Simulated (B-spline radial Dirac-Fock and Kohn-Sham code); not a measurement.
Satellites and hypersatellites of the K lines of Ac⁴⁹⁺

System: the Ac⁴⁹⁺ ion, configuration [Kr] 4d4.

Level of theory: Dirac-Fock ΔSCF + Breit + QED; a B-spline atomic structure program. Each two-hole energy is an average over J within one jj subconfiguration, not an observable level; in light atoms, where LS coupling holds, the j-resolved values are not observed lines, and for a K spectator the Kα1 hypersatellite is nearly forbidden. Correlation energy is missing from these numbers.

Lines without a spectator: Kα2 (K-L2) 87672.5 eV, Kα1 (K-L3) 90887.2 eV, Kβ3 (K-M2) 102171.2 eV, Kβ1 (K-M3) 102933.5 eV. Shifts in eV with one spectator hole (a dash: not computed, or left out as unreliable):

| spectator hole | Kα2 | Kα1 | Kβ3 | Kβ1 |
| --- | --- | --- | --- | --- |
| K (1s) | +1322.3 | +1475.3 | +1731.4 | +1769.4 |
| L2 (2p1/2) | +184.0 | +263.4 | – | +466.7 |
| L3 (2p3/2) | +110.4 | +132.3 | +302.6 | – |
| M2 (3p1/2) | – | +46.5 | +84.3 | +101.0 |
| M3 (3p3/2) | +19.55 | – | +63.0 | +66.8 |
| M4 (3d3/2) | +6.33 | +3.79 | – | – |
| M5 (3d5/2) | -0.20 | +5.72 | – | – |
